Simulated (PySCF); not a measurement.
CH₅GeNOSi.
Numbering: `[N:1]#[C:2][GeH2:3][O:4][SiH3:5]` (hydrogens: H6, H7 on Ge3; H8, H9, H10 on Si5)

Method: PBE0-D3(BJ)/def2-SVP geometry optimisation, gas phase in PySCF; density fitting, grid level 1; the optimiser is geomeTRIC in internal coordinates, started from a GFN2-xTB structure with every atom displaced at random (about 0.01 Å).

Step 0: E = -69022.8953 eV
```
atom  x, y, z in Å  |  force x, y, z in eV/Å
N1      2.1637    2.3369   -0.4113    1.122   3.591   0.094
C2      1.8164    1.2598   -0.4378   -1.020  -3.494  -0.131
Ge3     1.2526   -0.5850   -0.4777    2.383   0.120  -0.090
O4     -0.3578   -0.6510   -0.0596   -2.727  -0.099   0.672
Si5    -1.7984   -0.0831    0.5395    1.082  -0.052   0.263
H6      1.3749   -1.1114   -1.8716    0.240  -0.173  -0.665
H7      2.0438   -1.3474    0.5799    0.233  -0.011   0.028
H8     -2.2098    1.0417   -0.3002   -0.404   0.411  -0.227
H9     -1.5631    0.3621    1.9465   -0.216   0.034   0.009
H10    -2.6733   -1.2436    0.4710   -0.694  -0.329   0.048
```

Step 1: E = -69023.0932 eV
```
atom  x, y, z in Å  |  force x, y, z in eV/Å
N1      2.2147    2.3569   -0.4172   -0.093  -0.171  -0.012
C2      1.8553    1.2536   -0.4517    0.068   0.133   0.013
Ge3     1.3305   -0.6045   -0.4960   -1.297  -0.019   0.337
O4     -0.4171   -0.6981   -0.0480    1.556  -0.128  -0.472
Si5    -1.8293   -0.0924    0.5570    0.087   0.027   0.048
H6      1.5006   -1.1129   -1.9335   -0.069   0.037   0.116
H7      2.1687   -1.3416    0.5552   -0.092   0.026  -0.036
H8     -2.3047    1.0481   -0.2751   -0.059   0.062  -0.024
H9     -1.6469    0.3708    1.9655   -0.019   0.017   0.015
H10    -2.8229   -1.2009    0.5225   -0.082   0.016   0.015
```

Step 2: E = -69023.1415 eV
```
atom  x, y, z in Å  |  force x, y, z in eV/Å
N1      2.1472    2.3613   -0.4031   -0.043  -0.011  -0.004
C2      1.8141    1.2513   -0.4406    0.082   0.037   0.002
Ge3     1.3214   -0.6131   -0.4916   -0.578   0.010   0.158
O4     -0.3898   -0.7229   -0.0635    0.494  -0.121  -0.174
Si5    -1.7936   -0.0935    0.5454   -0.029   0.095   0.049
H6      1.4869   -1.1163   -1.9232    0.022  -0.002  -0.021
H7      2.1469   -1.3469    0.5636    0.029  -0.006   0.009
H8     -2.2591    1.0595   -0.2828    0.006  -0.007  -0.005
H9     -1.6021    0.3720    1.9530    0.012  -0.006  -0.007
H10    -2.8229   -1.1725    0.5216    0.005   0.012  -0.006
```

Problem. Estimate the geometry and energy of step 3. (The exact step hangs on the optimiser's Hessian estimate; all steps are aligned on step 2, rigid shifts and turns removed.)

Solution. E = -69023.1513 eV, largest force 0.208 eV/Å
```
atom  x, y, z in Å  |  force x, y, z in eV/Å
N1      2.0852    2.3650   -0.3916   -0.023   0.036   0.000
C2      1.7776    1.2482   -0.4314    0.058  -0.024  -0.003
Ge3     1.3070   -0.6246   -0.4877    0.071   0.052  -0.001
O4     -0.3835   -0.7516   -0.0747   -0.138  -0.154  -0.012
Si5    -1.7726   -0.0904    0.5397   -0.052   0.107   0.043
H6      1.4942   -1.1193   -1.9210    0.025  -0.003  -0.007
H7      2.1426   -1.3479    0.5696    0.020   0.002  -0.010
H8     -2.2135    1.0712   -0.2899    0.013  -0.008  -0.001
H9     -1.5601    0.3713    1.9450    0.011  -0.005  -0.004
H10    -2.8280   -1.1430    0.5206    0.015  -0.002  -0.006
```

The energy changes by -0.0098 eV. The first-order estimate −F·Δx gives -0.0175 eV and the mean of the old and new forces, exact on a quadratic surface, -0.0095 eV. The step makes an angle of 79° with the force vector and moves no atom by more than 0.063 Å.

What follows is the cost of the whole optimisation. Hardware: an Arm Neoverse V1 with one thread, no GPU, shared host with 32 logical CPUs at a one-minute load of 20. Cost: 57 s, 0.48 GiB resident at most.
